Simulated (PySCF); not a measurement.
Isomers of C6H12OSi, one conformer each; single-point electronic energies without zero-point terms and without any empirical dispersion term.

All values: PBE0/pcSseg-1 (PySCF, non-relativistic), each on one gas-phase PBE0-D3(BJ)/def2-SVP geometry that isn't relaxed in the solvent. The solvent is an IEF-PCM continuum (cavity from Bondi-type radii × 1.2). The model holds no explicit solvent molecules, cavitation or dispersion.

| isomer | relative energy, gas (kcal/mol) | dipole (D) |
| --- | --- | --- |
| `C=C(C)[Si@H]1CCCO1` | 0.0 | 1.76 |
| `C1CCC1[SiH2]OC=C` | 26.8 | 1.07 |
| `CCO[C@@H]1[SiH2]CC=C1` | 35.6 | 0.91 |

Task: How do the relative energies look in chloroform (ε = 4.711)?

Result: 
```
                 isomer  relative energy, solvent (kcal/mol)  E(solvent) − E(gas) (kcal/mol)  dipole in solvent (D)
   `C=C(C)[Si@H]1CCCO1`                                  0.0                            -2.4                   2.19
     `C1CCC1[SiH2]OC=C`                                 27.3                            -2.0                   1.23
`CCO[C@@H]1[SiH2]CC=C1`                                 35.7                            -2.3                   1.24
```

The order is unchanged. Conformers: `[CH2:1]=[C:2]([CH3:3])[Si@H:4]1[CH2:5][CH2:6][CH2:7][O:8]1` with C1–C2–Si4–C5 -104°, C2–Si4–C5–C6 95°, Si4–C5–C6–C7 36°, C5–C6–C7–O8 -42°, C6–C7–O8–Si4 25°; `[CH2:1]=[CH:2][O:3][SiH2:4][CH:5]1[CH2:6][CH2:7][CH2:8]1` with C1–C2–O3–Si4 -1°, C2–O3–Si4–C5 180°, O3–Si4–C5–C6 164°, Si4–C5–C6–C7 -100°, C5–C6–C7–C8 -16°, C6–C7–C8–C5 16°, Si4–C5–C8–C7 99°; `[CH3:1][CH2:2][O:3][C@H:4]1[CH:5]=[CH:6][CH2:7][SiH2:8]1` with C1–C2–O3–C4 177°, C2–O3–C4–C5 170°. The gains span 0.4 kcal/mol, the gas-phase energies 35.6 kcal/mol.

Timing: 6 timed runs behind this (PBE0/pcSseg-1 NMR shielding; inputs of 20 atoms) took 56 to 97 s of wall time each (median 80 s), on one thread of Arm Neoverse N1 or Intel Xeon at 2.5 GHz. The hosts were shared with other jobs, which can slow a run.
